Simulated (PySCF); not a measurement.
A mixed set of molecules. Theory: PySCF, TDDFT CAM-B3LYP/def2-SVPD, vertical, gas phase, core orbitals frozen in the response. Geometries: PBE0-D3(BJ)/def2-SVP; one conformer of each isolated species. Triplets are in the Tamm–Dancoff approximation. Ions are computed without counter-ions or solvent.

Problem. Rank by computed S1–T1 gap, highest first.
A. `C#CC[P@H+](C)CC=C`
B. `C=CC1=CCC[P@@H+]1C`
C. `[H]B([H])N(C)C`
D. `C[Si@@H](C#N)N[SiH3]`

Solution. B (2.35 eV), A (2.03 eV), C (1.74 eV), D (0.64 eV).

```tsv
SMILES	S1−T1 (eV)	S1 (eV)	T1 (eV)	S1 mainly	T1 mainly	f(S1)
C=CC1=CCC[P@@H+]1C	2.35	5.51	3.15	H→L (96%)	H→L (89%)	0.437
C#CC[P@H+](C)CC=C	2.03	6.29	4.26	H-1→L (28%)	H→L (56%)	0.000
[H]B([H])N(C)C	1.74	6.99	5.26	H→L (94%)	H→L+1 (94%)	0.008
C[Si@@H](C#N)N[SiH3]	0.64	6.41	5.77	H→L (93%)	H-2→L (16%)	0.015
```

H and L stand for HOMO and LUMO. For `C#CC[P@H+](C)CC=C`, `[H]B([H])N(C)C` and `C[Si@@H](C#N)N[SiH3]` the leading configurations of S1 and T1 differ. Singlets come from full response and triplets from the Tamm–Dancoff approximation.


Cost: 4 timed runs behind this (TDDFT CAM-B3LYP/def2-SVPD; inputs of 12 to 20 atoms) took 15 s to 11 min of wall time each, on one thread of various Arm Neoverse and Intel Xeon processors. The hosts were shared with other jobs, which can slow a run.
